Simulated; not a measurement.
A set of 12 reactions (group exchange), with CCSD(T)/CBS values in kJ/mol:

```csv
reaction,ΔE
`[CH3][GeH]([CH3])[PH2]` + `N[SiH2]F` → `N[SiH](F)P` + `[CH3][GeH2][CH3]`,7.7
`C[SiH2][SiH](C)F` + `NCN[SiH3]` → `C[SiH2][SiH](F)[SiH3]` + `CNCN`,123.1
`[OH][GaH][O][SiH3]` + `N=CCCl` → `N=CC([SiH3])Cl` + `[OH][GaH][OH]`,114.1
`NCS[SiH2]O` + `C[N](C)[GeH3]` → `C[N]([GeH3])[SiH2]O` + `CSCN`,-33.9
`O[SiH](O)[SiH](O)F` + `C=C` → `C=C[SiH](O)[SiH](O)O` + H–F,142.0
`CB[SiH2][SiH2]F` + `OCS` → `OC(S)[SiH2]F` + `CB[SiH3]`,-3.2
`O[SiH](O)[SiH](O)F` + `CC(N)F` → `N[C@@H](F)[Si@@H](O)F` + `C[SiH](O)O`,-34.7
`O=C(O)[CH2][GaH2]` + `N[SiH3]` → `N[SiH2][CH2][GaH2]` + `O=CO`,-18.9
`B[SiH](C)OC` + `C#C` → `B[SiH](C)C#C` + CH₃OH,50.6
`CC(N)O[SiH3]` + `C[SiH](N)Cl` → `C[Si](N)([SiH3])Cl` + `CC(N)O`,90.7
`O[Si](O)(F)[SiH2]Cl` + `CN[SiH3]` → `[SiH3]NC[SiH2]Cl` + `O[SiH](O)F`,-10.3
`O[SiH](O)[SiH](O)F` + `C=C` → `C=C[Si@@H](O)[Si@@H](O)F` + H₂O,100.6
```

Isolated molecules relaxed with PBE0-D4/def2-TZVP; ΔE leaves out vibrations. CCSD(T)/CBS is the MP2 limit (def2-TZVPP, def2-QZVPP) plus CCSD(T) − MP2 in def2-TZVPP, frozen cores. This one scheme is used for every species. Functionals use def2-TZVPP. B3LYP here is the variant with VWN-RPA as its local correlation; programs differ in this. For Ga, Ge outer-core shells are correlated without core-valence functions, which leaves a few kJ/mol of doubt a bond. Scalar relativity is left out up to krypton. One conformer a species, not always the lowest. Close contacts that the SMILES don't draw, and that count in the energies: Ga···O 2.50 Å in `O=C(O)[CH2][GaH2]`.

Problem. Give the mean, mean absolute and largest difference (level minus CCSD(T)/CBS, kJ/mol) for: r2SCAN-D4, ωB97X-V, ωB97M-V, B2PLYP, PBE, PBE0, B3LYP, HF/def2-TZVPP, SCS-MP2/def2-TZVPP, CCSD/def2-TZVPP, CCSD(T)/def2-TZVPP, HF/def2-QZVPP, MP2/def2-QZVPP, HF/CBS(def2). (Best estimate.)

Solution. Computed: 
| level | mean | mean absolute | largest |
| --- | --- | --- | --- |
| r2SCAN-D4 | 1.3 | 4.1 | 7.4 |
| ωB97X-V | 1.6 | 3.3 | -5.9 |
| ωB97M-V | 0.6 | 3.2 | -6.6 |
| B2PLYP | 3.0 | 3.3 | 11.8 |
| PBE | -1.9 | 10.3 | -21.6 |
| PBE0 | -0.6 | 7.1 | -14.6 |
| B3LYP | 3.9 | 4.9 | 17.5 |
| HF/def2-TZVPP | 9.9 | 10.3 | 29.3 |
| SCS-MP2/def2-TZVPP | 2.2 | 4.9 | 12.2 |
| CCSD/def2-TZVPP | 1.8 | 2.3 | 5.6 |
| CCSD(T)/def2-TZVPP | 0.4 | 1.3 | -2.6 |
| HF/def2-QZVPP | 10.3 | 10.9 | 31.5 |
| MP2/def2-QZVPP | 0.0 | 4.0 | 11.2 |
| HF/CBS(def2) | 10.3 | 10.9 | 31.8 |

The largest T1 diagnostic in the set is 0.016, for `O=CO` (customary mark 0.02).

CCSD(T)/CBS is a level of theory with its own doubt, and the functionals carry their triple-zeta basis error, so these figures describe this set and don't rank the functionals.

Wall-clock times of runs on species here (2 to 15 atoms): PBE0-D4/def2-TZVPP single point (45 runs), 0.15 to 7 s each on 2 to 4 threads, plus one NVIDIA H100 GPU for 4 of the runs; B97M-V/def2-TZVPP single point (37 runs), 0.45 to 20 s each on 2 to 4 threads; MP2/def2-QZVPP single point (36 runs), 3.6 to 36 s each on 2 to 4 threads, plus one NVIDIA H100 GPU for 4 of the runs; PBE0-D4/def2-TZVP vibrational analysis (37 runs), 0.8 s to 4.2 min each on 2 to 4 threads, plus one NVIDIA H100 GPU for one of the runs. They ran on various AMD EPYC, Arm Neoverse and Intel Xeon processors (where recorded). Some hosts and some GPUs were shared with other jobs. The program was a development build.
